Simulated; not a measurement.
Reactions of `CC(O)=[N][AlH2]`.

Calculated with an electronic-structure code (gas phase, PBE0-D4/def2-TZVP geometries, no zero-point term in ΔE). CCSD(T)/CBS is the MP2 limit (def2-TZVPP, def2-QZVPP) plus CCSD(T) − MP2 in def2-TZVPP, frozen cores. This one scheme is used for every species, atoms too. Double bonds are as drawn, so ΔE can hold a change between cis and trans. Functionals use def2-TZVPP. Open shells (•) are unrestricted, without spin–orbit coupling. Spin–orbit coupling would lower the free atoms: a little for Al, C, O. One conformer a species, not always the lowest.

```csv
reaction,ωB97X-V (kJ/mol),ωB97M-V (kJ/mol),B2PLYP (kJ/mol),CCSD/CBS(def2) (kJ/mol)
`C/C(O)=[N]\[AlH2]` + `BBO` → `BB[O][AlH2]` + `CC(=N)O`,-47,-46,-47,-51
`C/C(O)=[N]\[AlH2]` → Al• + 2 C• + 6 H• + N• + O•,4117,4119,4066,4029
`C/C(O)=[N]\[AlH2]` → `O/C=N/[CH2][AlH2]`,156,157,160,158
`C/C(O)=[N]\[AlH2]` + CH₄ → `[CH3][AlH2]` + `CC(=N)O`,98,98,105,98
```

(1) Give the CCSD(T)/CBS values in the same order. (Estimate.)

Largest T1 diagnostic: 0.018, for Al•.

## Answers

(1) Computed: -48, 4098, 157, 99 kJ/mol.

Wall-clock times of runs on species here (5 to 11 atoms): PBE0-D4/def2-TZVPP single point (7 runs), 0.25 to 2.8 s each on 2 to 4 threads; CCSD(T)/def2-QZVPP single point (2 runs), 4.8 s to 6.2 min each on 2 threads. They ran on Arm Neoverse V1 or Arm Neoverse V2 (where recorded). Some hosts were shared, and the program was a development build.
